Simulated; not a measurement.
Computed with an electronic-structure code on PBE0-D4/def2-TZVP structures; ΔE is electronic, products minus reactants. CCSD(T)/CBS adds triple-zeta CCSD(T) − MP2 to the extrapolated MP2 energy (def2 sets, frozen cores). This one scheme is used for every species. Functionals use def2-TZVPP. HSE06 is defined as in plane-wave codes. For Br outer-core shells are correlated without core-valence functions, which leaves a few kJ/mol of doubt a bond. Scalar relativity is left out up to krypton. One conformer a species, not always the lowest.

Reaction (silylene formation by 1,1-elimination): `C[SiH](O)Br` → `CBr` + `O[SiH]`

(1) Is it downhill or uphill in electronic energy at CCSD(T)/CBS, and by how much? (Best estimate.)

(2) What do these levels give: LDA (SPW92), HSE06-D4, PBE-QIDH, r2SCAN, HF/def2-SVP, HF/def2-QZVPP? (An estimate is asked.)

Largest T1 diagnostic among the species: 0.016.

## Answers

(1) The program gave: Uphill: ΔE = +360.1 kJ/mol.

(2) Computed: LDA (SPW92) 378.3, HSE06-D4 367.3, PBE-QIDH 377.6, r2SCAN 375.1, HF/def2-SVP 344.7, HF/def2-QZVPP 348.9 kJ/mol.

From BLYP to BHLYP (50 % exact exchange), in def2-TZVPP and without D4, ΔE moves by +46.5 kJ/mol. At CCSD(T), def2-SVP lies −27.8 kJ/mol from the extrapolated value and def2-TZVPP −12.2 kJ/mol. Leaving LDA and LC-ωPBE aside and taking each functional with its dispersion term where it has one, the values, not all of them listed here, spread over 58.2 kJ/mol, from BLYP-D4 to r2SCAN0-D4. LDA lies +39.3 kJ/mol from PBE without D4.

Wall times of runs on species here (4 to 9 atoms): LC-wPBE/def2-TZVPP single point, 0.4 s on 4 threads; CCSD(T)/def2-SVP single point (3 runs), 0.2 to 1.8 s each on 2 to 4 threads; MP2/def2-QZVPP single point (2 runs), 6 to 9.5 s each on 2 to 4 threads; PBE0-D4/def2-TZVP vibrational analysis (3 runs), 6 to 45 s each on 2 to 4 threads. They ran on AMD EPYC 9R45 or Arm Neoverse V2 (where recorded). Some hosts were shared, and the program was a development build.
